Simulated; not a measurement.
Harmonic frequencies (cm⁻¹) at PBE0-D4/def2-TZVP from the program: 46, 83, 121, 136, 206, 223, 396, 440, 501, 513, 606, 728, 742, 865, 893, 921, 926, 944, 949, 1002, 1089, 1301, 1403, 1467, 2182, 2186, 2199, 2201, 2206, 2213, 2974, 3077, 3128.

Q: Which molecule is it?
A. `B[SiH](C)[SiH3]`
B. `CB(C)[SiH3]`
C. `CB([SiH3])[SiH3]`
D. `CC(C)BCl`

A: C.

Wall-clock times of runs on species here: PBE0-D4/def2-TZVP vibrational analysis (4 runs), 90 s to 3.2 min each. They ran on 2 to 4 threads of various AMD EPYC and Arm Neoverse processors, plus one NVIDIA H100 GPU for one of the runs. Shared hosts and GPUs; development build.
